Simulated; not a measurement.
All-electron atom: Yb2+ in [Kr] 4d10 4f14 5s2 5p5.75 5d0.25 (fractional occupations, a model configuration). All-electron calculation, scalar-relativistic Kohn-Sham, HCTH/407, spin-polarised, spherical densities, finite nucleus; open shells are filled with parallel spins first (spin-orbit coupling, left out, can overturn this in heavy ions); Fermi nuclear charge, rms radius 5.3108 fm. Program: a radial shooting solver on a logarithmic mesh with Libxc functionals.

X-ray form factor f0, the Fourier transform of the density (f0(0) = 68):

| sin(theta)/lambda (1/angstrom) | f0 (electrons) |
|---|---|
| 0.05 | 67.339 |
| 0.1 | 65.477 |
| 0.15 | 62.718 |
| 0.2 | 59.422 |
| 0.25 | 55.909 |
| 0.3 | 52.415 |
| 0.4 | 45.992 |
| 0.5 | 40.554 |
| 0.6 | 35.985 |
| 0.8 | 28.747 |
| 1 | 23.495 |
| 1.25 | 19.176 |
| 1.5 | 16.508 |
| 2 | 13.013 |

Time and hardware: the calculation behind this took 0.37 s (wall time) on one thread (processor not recorded).
